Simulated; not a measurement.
Values are calculated unless marked as measured or tabulated.
Problem. All-electron atom: neutral copernicium in [Rn] 5f14 6d10 7d2 (a chosen configuration; the ground configuration is not known). Code: a radial shooting solver on a logarithmic mesh with Libxc functionals. Model: scalar-relativistic Kohn-Sham, SCAN, spin-polarised, spherical densities, finite nucleus; open shells are filled with parallel spins first (spin-orbit coupling, left out, can overturn this in heavy ions); meta-GGA in the generalised Kohn-Sham scheme; Fermi nuclear charge, rms radius 6.07 fm (estimated from 0.836 A^(1/3) + 0.57 fm). Some entries of the table are withheld. Estimate them.

| orbital | occ. | eigenvalue (hartree) | r(max) (bohr) |
|---|---|---|---|
| 1s down | 1 | -7068.391 | 0.005268 |
| 1s up | 1 | -7068.391 | 0.005268 |
| 2s up | 1 | -1440.752 | 0.03428 |
| 2s down | 1 | -1440.752 | 0.03428 |
| 2p up | 3 | -1082.422 | 0.03183 |
| 2p down | 3 | -1082.422 | 0.03183 |
| 3s up | 1 | -386.8775 | 0.09926 |
| 3s down | 1 | -386.8775 | 0.09926 |
| 3p up | 3 | -291.0906 | 0.1078 |
| 3p down | 3 | -291.0906 | 0.1078 |
| 3d up | 5 | -232.7432 | 0.08954 |
| 3d down | 5 | -232.7432 | 0.08954 |
| 4s up | 1 | -110.9132 | 0.2203 |
| 4s down | 1 | -110.9131 | 0.2203 |
| 4p up | 3 | -79.88683 | 0.2464 |
| 4p down | 3 | -79.88678 | 0.2464 |
| 4d up | 5 | -57.59188 | 0.2493 |
| 4d down | 5 | -57.59181 | 0.2493 |
| 4f up | 7 | -36.93863 | 0.2105 |
| 4f down | 7 | -36.93856 | 0.2105 |
| 5s up | 1 | -28.90317 | 0.4394 |
| 5s down | 1 | -28.90296 | 0.4394 |
| 5p up | 3 | -18.63767 | 0.5037 |
| 5p down | 3 | -18.63751 | 0.5037 |
| 5d up | 5 | -10.50701 | 0.5531 |
| 5d down | 5 | -10.50687 | 0.5531 |
| 6s up | 1 | -5.36515 | 0.8745 |
| 6s down | 1 | -5.36391 | 0.8744 |
| 5f up | 7 | -3.08006 | (1) |
| 5f down | 7 | -3.07987 | (2) |
| 6p up | 3 | (3) | 1.064 |
| 6p down | 3 | (4) | 1.064 |
| 6d up | 5 | -0.69210 | (5) |
| 6d down | 5 | -0.69069 | (6) |
| 7d up | 2 | -0.04582 | 6.084 |

Solution. 
(1) 5f up r(max) (bohr): 0.6111
(2) 5f down r(max) (bohr): 0.6111
(3) 6p up eigenvalue (hartree): -2.66922
(4) 6p down eigenvalue (hartree): -2.66741
(5) 6d up r(max) (bohr): 1.372
(6) 6d down r(max) (bohr): 1.372

Run time: the calculation behind this took 0.26 s of wall time on one thread (processor not recorded).
